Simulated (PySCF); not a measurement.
C5H5, charge +1, singlet, geometry from GFN2-xTB (a state made from the parent by changing its charge). Base run: DF-R2SCAN/def2-SVP (PySCF).

PySCF was given this input:
```python
from pyscf import gto, scf, dft

mol = gto.Mole()
mol.atom = '''
    C     0.500745    0.818192   -0.329882
    C    -0.705862    1.170094   -0.088733
    C    -1.009651   -0.279132    0.338490
    C     0.262979   -1.107492    0.193110
    C     1.271335   -0.335880   -0.262403
    H    -1.359705    2.012629   -0.113411
    H    -1.348749   -0.270467    1.378817
    H    -1.802422   -0.671869   -0.305416
    H     0.292823   -2.155447    0.434830
    H     2.300774   -0.509533   -0.498311
'''
mol.basis = 'def2-svp'
mol.charge = 1
mol.spin = 0
mol.verbose = 4
mol.build()

mf = dft.RKS(mol)
mf.xc = 'r2scan'
mf = mf.density_fit(auxbasis='def2-universal-jkfit')
mf.kernel()
```

Each row names what was changed in the base input (with any setting that the change needs).

| change | ΔE vs base (µEh) | SCF cycles | outcome |
|---|---|---|---|
| base | 0.0 | 11 | converged |
| init_guess = 1e | 0.0 | 15 | converged |
| level_shift = 0.1 (with mf.max_cycle = 100) | 0.0 | 10 | converged |
| init_guess = huckel | 0.0 | 12 | converged |
| init_guess = mod_huckel | 0.0 | 12 | converged |
| conv_tol = 1e-4 | 82.5 | 6 | converged |
| init_guess = atom | 0.0 | 11 | converged |
| level_shift = 1.0 (with mf.max_cycle = 100) | 0.0 | 31 | converged |
| conv_tol = 1e-11 | 0.0 | 12 | converged |
| init_guess = sap | 0.0 | 12 | converged |
| DIIS = EDIIS | - | 50 | not converged |
| diis_space = 20 | 0.0 | 11 | converged |
| conv_tol_grad = 1e-7 | 0.0 | 14 | converged |
